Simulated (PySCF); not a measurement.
Field gradients from PBE0/pcSseg-1 densities (PySCF, non-relativistic) at GFN2-xTB geometries, isolated species, one conformer each; χzz is the principal value of largest magnitude, with Q(14N) = 0.02044 b, Q(17O) = −0.0256 b. Where η is near 1, a small change in the tensor can flip the sign of χzz. GFN2-xTB bond lengths can be off by several hundredths of an ångström, more for odd bonds, and the gradients follow them. A larger basis could move these couplings by a tenth or more.

Question: Rank these 14N sites by the size of the quadrupole coupling, smallest first.
A. N7 (C=N nitrogen) in `[CH2:1]=[CH:2][N:3]([CH2:4][CH2:5][CH3:6])[N:7]=[C:8]([CH3:9])[CH3:10]`
B. N5 (pyridine-type nitrogen) in `[CH:1]#[C:2][c:3]1[cH:4][n:5][n:6][cH:7][c:8]1[O:9][CH3:10]`
C. N5 (C=N nitrogen) in `[CH3:1][CH2:2]/[C:3]([CH3:4])=[N:5]/[N:6]=[CH:7]/[CH:8]([CH3:9])[CH3:10]`
D. N4 (hydrazine nitrogen) in `[CH2:1]=[CH:2][CH2:3][N:4]1[C@H:5]([CH3:6])[CH2:7][CH2:8][N:9]1[CH3:10]`
E. N3 (hydrazine nitrogen) in `[CH2:1]=[CH:2][N:3]1[CH2:4][CH2:5][CH2:6][N:7]1[CH2:8][CH2:9][CH3:10]`

Answer: C (5.079 MHz), A (5.536 MHz), B (5.990 MHz), E (6.628 MHz), D (7.094 MHz).

Question: Rank these 17O sites by the size of the quadrupole coupling, smallest first.
A. The furan-type oxygen of `Nc1coc2cnccc12`
B. O4 (ether oxygen) in `[CH2:1]=[N:2][CH2:3][O:4][CH2:5][O:6][CH3:7]`
C. O2 (ether oxygen) in `[CH3:1][O:2][CH2:3][C:4](=[O:5])[Cl:6]`

Answer: A (9.633 MHz), B (11.27 MHz), C (12.32 MHz).

All sites together:

```tsv
nucleus	site	Vzz (au)	η	χzz (MHz)
14N	N5 (pyridine-type nitrogen) in [CH:1]#[C:2][c:3]1[cH:4][n:5][n:6][cH:7][c:8]1[O:9][CH3:10]	-1.247	0.07	-5.990
14N	N7 (C=N nitrogen) in [CH2:1]=[CH:2][N:3]([CH2:4][CH2:5][CH3:6])[N:7]=[C:8]([CH3:9])[CH3:10]	-1.153	0.36	-5.536
14N	N3 (hydrazine nitrogen) in [CH2:1]=[CH:2][N:3]1[CH2:4][CH2:5][CH2:6][N:7]1[CH2:8][CH2:9][CH3:10]	-1.380	0.37	-6.628
14N	N5 (C=N nitrogen) in [CH3:1][CH2:2]/[C:3]([CH3:4])=[N:5]/[N:6]=[CH:7]/[CH:8]([CH3:9])[CH3:10]	-1.058	0.30	-5.079
14N	N4 (hydrazine nitrogen) in [CH2:1]=[CH:2][CH2:3][N:4]1[C@H:5]([CH3:6])[CH2:7][CH2:8][N:9]1[CH3:10]	-1.477	0.32	-7.094
17O	the furan-type oxygen of Nc1coc2cnccc12	1.601	0.39	-9.633
17O	O4 (ether oxygen) in [CH2:1]=[N:2][CH2:3][O:4][CH2:5][O:6][CH3:7]	1.874	0.80	-11.27
17O	O2 (ether oxygen) in [CH3:1][O:2][CH2:3][C:4](=[O:5])[Cl:6]	2.049	0.95	-12.32
```

Time and hardware: 8 timed runs behind this (PBE0/pcSseg-1 NMR shielding; inputs of 11 to 26 atoms) took 18 s to 2.9 min of wall time each (median 53 s), on one thread of various Arm Neoverse and Intel Xeon processors (where recorded). Some hosts were shared, so the times are rough.
